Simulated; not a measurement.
Ionisation of the berkelium ion Bk37+, [Kr] 4d10 4f14, to [Kr] 4d10 4f13 as the strength of local exchange is varied. Method: Dirac Kohn-Sham, Slater X-alpha exchange (alpha = 2/3 is LDA exchange), no correlation, spin-unpolarised, spherical densities, finite nucleus; Fermi nuclear charge, rms radius 5.82 fm (estimated from 0.836 A^(1/3) + 0.57 fm); computed with a radial shooting solver on a logarithmic mesh with Libxc functionals.

[
 {"alpha": "0.602", "E(Bk37+) (hartree)": "-31443.4387", "exchange (hartree)": "-411.3861", "IE (eV)": "1650.7", "-e of the level emptied (eV)": "1615.8 (4f7/2)", "<r> of it (bohr)": "0.3100"},
 {"alpha": "0.667", "E(Bk37+) (hartree)": "-31487.8852", "exchange (hartree)": "-456.3740", "IE (eV)": "1660.5", "-e of the level emptied (eV)": "1625.4 (4f7/2)", "<r> of it (bohr)": "0.3091"},
 {"alpha": "0.861", "E(Bk37+) (hartree)": "-31620.8707", "exchange (hartree)": "-591.3056", "IE (eV)": "1689.7", "-e of the level emptied (eV)": "1654.5 (4f7/2)", "<r> of it (bohr)": "0.3066"},
 {"alpha": "1.018", "E(Bk37+) (hartree)": "-31728.8549", "exchange (hartree)": "-701.2273", "IE (eV)": "1713.5", "-e of the level emptied (eV)": "1678.2 (4f7/2)", "<r> of it (bohr)": "0.3046"},
 {"alpha": "1.034", "E(Bk37+) (hartree)": "-31739.8778", "exchange (hartree)": "-712.4659", "IE (eV)": "1716.0", "-e of the level emptied (eV)": "1680.6 (4f7/2)", "<r> of it (bohr)": "0.3044"}
]

NIST Atomic Spectra Database: 1550 +/- 80 eV (theoretical). The central value is not met in this range of alpha. Spin polarisation and multiplet splitting are left out, so open shells lie too high by an amount that depends on their filling.

Beside tabulated values, note that spin-unpolarised runs miss the spin-polarisation part of the exchange energy of open shells.

Timing: 10 timed runs behind this took 0.15 to 0.16 s of wall time each (median 0.15 s), on one thread (processor not recorded).
